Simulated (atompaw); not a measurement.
**Pseudopotential generation for fluorine: PAW (atompaw), PBEsol, scalar-relativistic.**

| Quantity | Value |
| --- | --- |
| Element | fluorine |
| Generator | atompaw 4.2.0.5 |
| Type | PAW |
| Functional | PBEsol |
| Relativity | scalar-relativistic |
| Frozen core | [He] |
| Valence charge | 7 |
| Reference configuration | 2s2 2p4.5 (charge +0.5) |
| Partial waves | 2s (bound): rc 0.65 bohr; 2s channel at 1.75 Ry: rc 2.00 bohr; 2p (bound): rc 2.00 bohr; 2p channel at -0.8 Ry: rc 2.00 bohr; 3d channel at 0.35 Ry: rc 2.00 bohr; 3d channel at 2.5 Ry: rc 2.00 bohr |
| Local potential | troulliermartins scheme with l = 3 at 0 Ry, radius 1.35 bohr |
| Core correction | smooth core density matched at 1.10 bohr |
| Augmentation charge | sinc compensation charge, radius 1.60 bohr; PAW radius 2.00 bohr; waves and projectors: custom polynom gramschmidtortho |

All-electron outer shells of the reference configuration (PBEsol, scalar-relativistic, ld1.x):

| shell | level (eV) | outermost node (bohr) | outermost maximum (bohr) |
| --- | --- | --- | --- |
| 2s | -38.02 | 0.24 | 0.76 |
| 2p | -19.16 | – | 0.70 |

Does the generator finish with these settings?

Yes, a potential is produced.

Estimate the cutoffs (Ry, on a coarse ladder) from which the occupation-weighted sum of valence levels, in a spherical-Bessel basis at the reference potential, stays within 10 and 1 mRy of its value at 400 Ry.

110 Ry and 140 Ry.

What does a ghost test show?

No extra level below or beside the all-electron valence levels (s, p, d, f tested).

Is the overlap operator S = 1 + Σ q|β⟩⟨β| positive definite (Bessel basis up to 400 Ry)?

Yes: its lowest eigenvalue is 0.53 (s channel).

Which valence shell sets the plane-wave cutoff?

2s: its level needs 140 Ry to come within 1 mRy, against 21 Ry for 2p.

Run time: the atompaw run behind this needed 0.54 s on one thread (processor not recorded).
